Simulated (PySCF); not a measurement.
Here is a job for PySCF.
```python
from pyscf import gto, scf, dft, solvent

mol = gto.Mole()
mol.atom = '''
    C     2.46674760    0.31873868    0.59078865
    C     1.60147830    0.33534702   -0.67020934
    O     0.33807721    0.81035588   -0.43568798
    Si   -0.75869837   -0.26073579    0.29460929
    C    -2.40943932    0.59993984   -0.11717108
    O    -0.59923613   -1.73797209   -0.10421824
    H     2.01193670   -0.36220782    1.30322589
    H     3.47945182   -0.01196564    0.36119487
    H     2.50263823    1.31371465    1.03106954
    H     1.55412934   -0.69049567   -1.06463269
    H     2.07854770    0.97850098   -1.43220629
    H    -0.58170911    0.04853058    1.75666313
    H    -3.19492001    0.11622590    0.45999532
    H    -2.66903188    0.49613312   -1.16747081
    H    -2.42271396    1.65864162    0.12643160
'''
mol.basis = '6-31g'
mol.charge = -1
mol.verbose = 4
mol.build()

mf = dft.RKS(mol)
mf.xc = 'm062x'
mf = mf.PCM()
mf.with_solvent.method = 'IEF-PCM'
mf.with_solvent.eps = 78.3553
mf.with_solvent.vdw_scale = 1.1
mf.kernel()
```

Q: What does this run give for the nuclear repulsion energy, number of basis functions, HOMO-LUMO gap, total energy, Mulliken (on the basis functions themselves) charges in atom order?

A: 
```json
{
  "nuclear_repulsion_energy": "319.7328 Eh",
  "number_of_basis_functions": "76",
  "HOMO-LUMO gap": "10.84 eV",
  "total_energy": "-559.5810 Eh",
  "Mulliken (on the basis functions themselves) charges in atom order": "C1 -0.47, C2 -0.03, O3 -0.79, Si4 1.06, C5 -0.80, O6 -0.97, H7 0.17, H8 0.16, H9 0.16, H10 0.14, H11 0.15, H12 -0.26, H13 0.16, H14 0.16, H15 0.17"
}
```

Q: Roughly what does it cost on one core?

A: around 30 core-seconds (rough).
